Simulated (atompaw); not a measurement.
Pseudopotential generation for Cr (Z = 24): PAW (atompaw), PBEsol, scalar-relativistic.

atompaw 4.2.0.5 was run on this input:

```
Cr 24
GGA-PBESOL scalarrelativistic loggrid 1500 logderivrange -2 5 176
4 4 3 0 0 0
4 0 0.5
4 1 0
3 2 5.5
0 0 0
c
c
c
v
c
c
v
v
2
3.00 2.80 2.35 2.95
y
0.3
n
y
0.4
n
y
2.55
n
custom rrkj gramschmidtortho sinc
3 0 vpsmatchnc
3.00
3.00
3.00
3.00
2.10
2.10
PWSCFOUT
UPFDX 0.0125d0 UPFXMIN -7.d0 UPFZMESH 24.d0
END
```

Command:

```bash
atompaw < Cr.input > Cr.log
```

Resulting log (summary file):

```
Completed calculations for Cr (AE)

 Exchange-correlation type: GGA, Perdew-Burke-Ernzerhof modified (PBEsol)

 Radial integration grid is logarithmic
 r0 =   3.4351539E-04 h =   8.2443693E-03   n =      1500 rmax =   8.0000000E+01

 Scalar relativistic calculation

 AEatom converged in  36 iterations
   nz     =  24.00
   delta  =       1.996890059683E-14

 All Electron Orbital energies:
  n  l      occupancy      energy
  1  0      2.0000000E+00 -4.3166516E+02
  2  0      2.0000000E+00 -4.8868161E+01
  3  0      2.0000000E+00 -5.3238017E+00
  4  0      5.0000000E-01 -2.7262985E-01
  2  1      6.0000000E+00 -4.1075109E+01
  3  1      6.0000000E+00 -3.2374918E+00
  4  1      0.0000000E+00 -6.1028627E-02
  3  2      5.5000000E+00 -1.4288879E-01

 Total energy
   Total                    :    -2098.85270645209175

 ---
 Completed calculations for Cr (SC)

 Exchange-correlation type: GGA, Perdew-Burke-Ernzerhof modified (PBEsol)

 Radial integration grid is logarithmic
 r0 =   3.4351539E-04 h =   8.2443693E-03   n =      1500 rmax =   8.0000000E+01

 Scalar relativistic calculation

 SCatom converged in   5 iterations
   nz     =  24.00
   delta  =       9.258098882902E-18

 Valence Electron Orbital energies:
  n  l      occupancy      energy
   4  0      5.0000000E-01 -2.7262985E-01
   4  1      0.0000000E+00 -6.1028626E-02
   3  2      5.5000000E+00 -1.4288879E-01

 Total energy
   Total                    :    -2098.85270643988588
   Valence                  :     -106.94258550699107

 PAW parameters:
       lmax =            2
         rc =    3.0061424621967801
        irc =         1102
   rc_shape =    2.8142475833923393
    rc_vloc =    2.3668030235843887
    rc_core =    2.9569757631778151
   Vloc: VPS match (norm-conservation) with l= 3;e=   0.0000E+00
   Projector type: RRKJ pseudization + Gram-Schmidt ortho.
   Sinc^2 compensation charge shape zeroed at   2.8142E+00

 Number of basis functions     6
 No.   n  nodes  l      Energy         Cp coeff         Occ
  1    4    3    0   -0.2726298E+00  0.1000000E+01  0.5000000E+00
  2  999    4    0    0.3000000E+00  0.4037089E-02  0.0000000E+00
  3    4    2    1   -0.6102863E-01  0.1000000E+01  0.0000000E+00
  4  999    3    1    0.4000000E+00  0.5840945E-02  0.0000000E+00
  5    3    0    2   -0.1428888E+00  0.1000000E+01  0.5500000E+01
  6  999    1    2    0.2550000E+01 -0.1658763E+00  0.0000000E+00

 Eigenvalues of overlap operator (in the basis of projectors):
    1        1.94712024E-02
    2        2.58048599E-01
    3        1.33221697E+00
    4        2.92010267E+00
    5        1.60194803E+01
    6        3.82350713E+02

 Orbital leakage outside PAW augmentation regions
   orb  is_core?  %out_of_sphere
   1 0    T           0.00
   2 0    T           0.00
   3 0    T           0.01
   4 0    F          58.67
   2 1    T           0.00
   3 1    T           0.07
   4 1    F          86.78
   3 2    F          11.00

 Summary of PAW energies
   Total valence energy     :   -106.94258643354995
   Smooth energy            :      5.42537474429837
   One center               :   -112.36796117784831
   Smooth kinetic           :      9.39461249709871
   Vloc energy              :     -3.01054563650457
   Smooth exch-corr         :     -2.00238264601457
   One-center xc            :    -93.13015710874045
```

Note: ghost state, extra bound levels that the all-electron valence spectrum of the same l lacks: s at -35.1 eV. A true bound ghost makes a file unfit for plane-wave use.

The run took about 6.7 s on one core of a shared server CPU.
